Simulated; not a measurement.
Results of a calculation; reference values are marked as such.
Q: The californium ion Cf3+, configuration [Rn] 5f9. Code: a radial shooting solver on a logarithmic mesh with Libxc functionals. Model: scalar-relativistic Kohn-Sham, PBE, spin-unpolarised, spherical densities, point nucleus. Some entries of the table are withheld. Estimate them.

orbital,occ.,eigenvalue (eV),<1/r> (bohr^-1)
1s,2,-135866.1,139.0
2s,2,-26061.14,32.76
2p,6,-21095.98,26.21
3s,2,-6732.508,11.98
3p,6,(1),10.16
3d,10,-4322.196,9.355
4s,2,-1798.838,5.243
4p,6,-1357.512,(2)
4d,10,-956.2457,4.080
4f,14,(3),3.741
5s,2,(4),(5)
5p,6,-292.2212,2.055
5d,10,-156.2830,1.724
6s,2,-84.7947,1.032
6p,6,-51.4190,0.8078
5f,9,-32.8555,1.179
7s,0,-23.9332,0.4211
6d,0,-23.3565,(6)

A: 
(1) 3p eigenvalue (eV): -5376.074
(2) 4p <1/r> (bohr^-1): 4.520
(3) 4f eigenvalue (eV): -545.3101
(4) 5s eigenvalue (eV): -432.5931
(5) 5s <1/r> (bohr^-1): 2.413
(6) 6d <1/r> (bohr^-1): 0.5341

The run behind this took 0.23 s of wall time on one thread (processor not recorded).
